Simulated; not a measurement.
**Abstraction of Br: C2H5BrSi + GeH3 → C2H5Si + GeH3Br**

Species: C2H5BrSi `C=C[SiH2]Br`, singlet; GeH3 `[GeH3]`, doublet; C2H5Si `C=C[SiH2]`, doublet; GeH3Br `[GeH3][Br]`, singlet. A radical takes Br: the energy is the difference in strength between the Si–Br bond broken and the Ge–Br bond made.

Shapes, held fixed at every level: PBE0-D4/def2-TZVP. Flexible molecules stand in one conformer, not always the lowest. Programs: an electronic-structure code. The zero-point and thermal change to 298 K, harmonic and unscaled (PBE0-D4/def2-TZVP), is -0.3 kJ/mol.

(1) Estimate ΔH(298 K) of this reaction.

## Answers

(1) B2PLYP/def2-TZVPP gives ΔH(298 K) = +36.3 kJ/mol; the levels span +27.0 to +37.5. The median of the levels is +31.1. No measured value is set beside it here. Spin contamination: C2H5Si (⟨S²⟩ up to 0.90). Open shells run unrestricted unless RO is named. Relativity is left out for Br, Ge unless named. Correlated rows may include outer-core shells of Br, Ge, which these sets cover unevenly. Core time is wall time times threads, on shared x86 and Arm servers, and rough.

```csv
level,kind,ΔH(298 K) (kJ/mol),core time (sum over the molecules)
HF/def2-SVP,Hartree–Fock,+27.0,–
HF/def2-TZVPP,Hartree–Fock,+31.1,–
SPW92/def2-TZVPP,LDA,+28.3,12 s
r2SCAN-D4/def2-TZVPP,meta-GGA,+30.3,54 s
PBE0-D4/def2-TZVPP,global hybrid,+32.2,32 s
wB97X-V/def2-TZVPP,range-separated hybrid,+37.5,85 s
B2PLYP/def2-TZVPP,double hybrid,+36.3,54 s
```

Timing: 32 timed runs behind this (inputs of 4 to 9 atoms) needed 0.4 s to 2 min of wall time each (median 2.7 s), on 2 to 4 threads of Arm Neoverse V2 or Intel Xeon at 2.6 GHz (where recorded). Of these: PBE0-D4/def2-TZVPP single point (4 runs), 0.7 to 4.8 s each; PBE0-D4/def2-TZVP vibrational analysis (4 runs), 6.5 s to 1.7 min each. Each time covers all that its run computed. Some hosts were shared, and the program was a development build.
